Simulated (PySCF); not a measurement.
Isomers of C4H12O2Si3.

All values: PBE0/pcSseg-1 (PySCF) at GFN2-xTB geometries, gas phase, one conformer each.

(1) Rank by the highest Hirshfeld charge on any atom, lowest value first.
A. `[CH3:1][C:2](=[O:3])[SiH2:4][C:5]([SiH3:6])([SiH3:7])[CH:8]=[O:9]` with C1–C2–Si4–C5 146°, C2–Si4–C5–Si6 40°, Si4–C5–C8–O9 7°
B. `[CH2:1]=[C:2]([CH:3]=[O:4])[Si@H:5]([O:6][SiH3:7])[SiH2:8][CH3:9]` with C1–C2–C3–O4 168°, C1–C2–Si5–O6 4°, C2–Si5–O6–Si7 -112°, C2–Si5–Si8–C9 -95°
C. `[SiH3:1][O:2][Si@@H:3]1[O:4][SiH2:5][C@@H:6]1[CH:7]1[CH2:8][CH2:9]1` with Si1–O2–Si3–O4 59°, Si5–C6–C7–C8 101°

(2) Rank by the lowest Hirshfeld charge on any atom, highest value first.
A. `[CH2:1]=[C:2]([SiH2:3][CH:4]([SiH3:5])[SiH3:6])[C:7](=[O:8])[OH:9]` with C1–C2–Si3–C4 97°, C2–Si3–C4–Si5 73°, C1–C2–C7–O8 -163°, C2–C7–O9–H 179°
B. `[CH3:1][C@@H:2]([SiH3:3])[O:4][Si@H:5]([OH:6])[C:7]#[C:8][SiH3:9]` with C1–C2–O4–Si5 117°, C2–O4–Si5–O6 176°, O4–Si5–O6–H -36°
C. `[CH3:1][C:2](=[O:3])[SiH2:4][C:5]([SiH3:6])([SiH3:7])[CH:8]=[O:9]` with C1–C2–Si4–C5 146°, C2–Si4–C5–Si6 40°, Si4–C5–C8–O9 7°
D. `[CH2:1]=[CH:2][CH2:3][C@@H:4]1[SiH2:5][O:6][Si@@H:7]1[O:8][SiH3:9]` with C1–C2–C3–C4 -121°, C2–C3–C4–Si5 -70°, O6–Si7–O8–Si9 -25°

(3) Rank by the lowest IAO charge on any atom, lowest value first.
A. `[CH:1]#[C:2][SiH2:3][SiH2:4][Si@@H:5]([OH:6])[O:7][CH2:8][CH3:9]` with C2–Si3–Si4–Si5 106°, Si3–Si4–Si5–O6 33°, Si4–Si5–O6–H 157°, Si4–Si5–O7–C8 57°, Si5–O7–C8–C9 -146°
B. `[CH2:1]=[C:2]([CH:3]=[O:4])[Si@H:5]([O:6][SiH3:7])[SiH2:8][CH3:9]` with C1–C2–C3–O4 168°, C1–C2–Si5–O6 4°, C2–Si5–O6–Si7 -112°, C2–Si5–Si8–C9 -95°
C. `[CH2:1]=[C:2]([SiH2:3][CH:4]([SiH3:5])[SiH3:6])[C:7](=[O:8])[OH:9]` with C1–C2–Si3–C4 97°, C2–Si3–C4–Si5 73°, C1–C2–C7–O8 -163°, C2–C7–O9–H 179°

Answers

(1) A (+0.311 e), B (+0.391 e), C (+0.466 e).

(2) C (-0.234 e), A (-0.275 e), B (-0.304 e), D (-0.340 e).

(3) C (-0.921 e), B (-0.889 e), A (-0.798 e).

All values together:

```tsv
SMILES	μ (D)	HOMO (eV)	LUMO (eV)	lowest IAO charge (e)	highest IAO charge (e)	lowest Hirshfeld charge (e)	highest Hirshfeld charge (e)
C=CC[C@@H]1[SiH2]O[Si@@H]1O[SiH3]	1.41	-7.45	-0.16	-0.912 (O)	+1.303 (Si)	-0.340 (O)	+0.469 (Si)
[SiH3]O[Si@@H]1O[SiH2][C@@H]1C1CC1	2.07	-7.14	-0.04	-0.912 (O)	+1.300 (Si)	-0.340 (O)	+0.466 (Si)
C=C(C=O)[Si@H](O[SiH3])[SiH2]C	2.40	-7.49	-2.06	-0.889 (O)	+0.890 (Si)	-0.302 (O)	+0.391 (Si)
C=C([SiH2]C([SiH3])[SiH3])C(=O)O	2.03	-8.21	-1.76	-0.921 (C)	+0.757 (Si)	-0.275 (C)	+0.320 (Si)
CC(=O)[SiH2]C([SiH3])([SiH3])C=O	1.81	-7.22	-1.27	-0.785 (C)	+0.693 (Si)	-0.234 (C)	+0.311 (Si)
C#C[SiH2][SiH2][Si@@H](O)OCC	2.05	-7.55	-0.57	-0.798 (O)	+1.118 (Si)	-0.310 (O)	+0.382 (Si)
C[C@@H]([SiH3])O[Si@H](O)C#C[SiH3]	1.73	-7.73	-0.66	-0.784 (O)	+1.347 (Si)	-0.304 (O)	+0.476 (Si)
```

Conformers: `[CH2:1]=[CH:2][CH2:3][C@@H:4]1[SiH2:5][O:6][Si@@H:7]1[O:8][SiH3:9]` with C1–C2–C3–C4 -121°, C2–C3–C4–Si5 -70°, O6–Si7–O8–Si9 -25°; `[SiH3:1][O:2][Si@@H:3]1[O:4][SiH2:5][C@@H:6]1[CH:7]1[CH2:8][CH2:9]1` with Si1–O2–Si3–O4 59°, Si5–C6–C7–C8 101°; `[CH2:1]=[C:2]([CH:3]=[O:4])[Si@H:5]([O:6][SiH3:7])[SiH2:8][CH3:9]` with C1–C2–C3–O4 168°, C1–C2–Si5–O6 4°, C2–Si5–O6–Si7 -112°, C2–Si5–Si8–C9 -95°; `[CH2:1]=[C:2]([SiH2:3][CH:4]([SiH3:5])[SiH3:6])[C:7](=[O:8])[OH:9]` with C1–C2–Si3–C4 97°, C2–Si3–C4–Si5 73°, C1–C2–C7–O8 -163°, C2–C7–O9–H 179°; `[CH3:1][C:2](=[O:3])[SiH2:4][C:5]([SiH3:6])([SiH3:7])[CH:8]=[O:9]` with C1–C2–Si4–C5 146°, C2–Si4–C5–Si6 40°, Si4–C5–C8–O9 7°; `[CH:1]#[C:2][SiH2:3][SiH2:4][Si@@H:5]([OH:6])[O:7][CH2:8][CH3:9]` with C2–Si3–Si4–Si5 106°, Si3–Si4–Si5–O6 33°, Si4–Si5–O6–H 157°, Si4–Si5–O7–C8 57°, Si5–O7–C8–C9 -146°; `[CH3:1][C@@H:2]([SiH3:3])[O:4][Si@H:5]([OH:6])[C:7]#[C:8][SiH3:9]` with C1–C2–O4–Si5 117°, C2–O4–Si5–O6 176°, O4–Si5–O6–H -36°.

Run times: 7 timed runs behind this (PBE0/pcSseg-1 NMR shielding; inputs of 21 atoms) needed 49 s to 3.4 min of wall time each (median 1.7 min), on one thread of various Arm Neoverse and Intel Xeon processors. The hosts were shared, so the times are rough.
